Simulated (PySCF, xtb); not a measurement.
C4H11N, SMILES CC(C)(C)N.

GFN2-xTB run with xtb at its own geometry gives an orbital gap of 11.08 eV and a dipole moment of 1.30 D.

The structure is a stationary point at r2SCAN-D4/def2-SVP. Other conformers were not sampled.

Problem. What does r2SCAN/def2-TZVP (PySCF) give? (Estimate from the structure and the level; the computed values follow.)

Solution. gap 6.42 eV (levels -5.73 and 0.70 eV), dipole 1.22 D.
